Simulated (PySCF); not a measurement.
**CH11N3Si3**

CH11N3Si3 is a molecule, neutral, singlet. The structure, one conformer, was relaxed in the gas phase by PBE0-D3(BJ)/def2-SVP. No frequency run checks that it is a minimum.

SMILES: C[SiH]1N[SiH2]N[SiH2]N1

```xyz
18

N    -0.716   -1.295    0.047
Si   -2.192   -0.387    0.019
N    -1.701    1.259    0.323
Si   -0.321    2.127   -0.295
N     0.985    0.990   -0.218
Si    0.792   -0.568    0.558
C     2.211   -1.679    0.058
H    -0.669   -2.177   -0.451
H    -2.871   -0.616   -1.298
H    -3.185   -0.722    1.089
H    -2.293    1.780    0.963
H    -0.455    2.610   -1.709
H    -0.180    3.340    0.572
H     1.786    1.116   -0.827
H     0.775   -0.384    2.040
H     2.121   -2.667    0.534
H     3.175   -1.247    0.370
H     2.235   -1.823   -1.034
```
(Å; atoms numbered from 1)

Shieldings: GIAO PBE0/pcSseg-1. Shifts are against computed references at the same level: C TMS (σ 184.4 ppm), H TMS (σ 31.27 ppm), Si TMS (σ 352.0 ppm). Core levels by delta-SCF with SCAN, pcX-2 on the ionised atom and pcseg-1 elsewhere, spin-free X2C (2p3/2 is the spin-free 2p value less a third of a first-order spin-orbit splitting); from the vacuum level, for chosen atoms.

(1) Give the NMR and core-level values of the distinct atoms.

(2) By CAM-B3LYP/def2-SVPD (TDDFT singlets, Tamm-Dancoff triplets, ionisation by delta-SCF), where does absorption start, and what does vertical ionisation take?

## Answers

(1) 
| atoms | bonded to | σ (ppm) | δ (ppm) | core level (eV) |
| --- | --- | --- | --- | --- |
| N1 N5 | 2 Si + 1 H | 220.8 | - | 1s 403.73 |
| Si2 Si4 | 2 N + 2 H | 386.0 | -34.0 | 2p3/2 106.91 |
| N3 | 2 Si + 1 H | 236.7 | - | 1s 404.00 |
| Si6 | 1 C + 2 N + 1 H | 372.5 | -20.5 | 2p3/2 106.69 |
| C7 | 1 Si + 3 H | 185.9 | -1.5 | 1s 290.17 |
| H8 H14 | 1 N | 30.86 | 0.41 | - |
| H9 H12 | 1 Si | 25.89 | 5.38 | - |
| H10 H13 | 1 Si | 26.02 | 5.25 | - |
| H11 | 1 N | 30.68 | 0.59 | - |
| H15 | 1 Si | 25.99 | 5.28 | - |
| H16 H17 H18 | 1 C | 31.11 | 0.16 | - |

Values are those of this one static structure, with the three H of a rotating XH3 group averaged; atoms that internal rotation interchanges would show their mean in an NMR spectrum.

(2) The lowest singlet lies at 6.55 eV (f 0.019), the lowest triplet at 6.22 eV; vertical ionisation takes 9.10 eV.

Cost: 3 timed runs behind this (inputs of 18 atoms) needed 28 s to 4.2 min of wall time each, on one thread of AMD EPYC 7R43. Among them: PBE0/pcSseg-1 NMR shielding, 28 s; TDDFT CAM-B3LYP/def2-SVPD, 4.2 min. The times give a sense of scale, and aren't a controlled comparison. The hosts were shared with other jobs, which can slow a run.
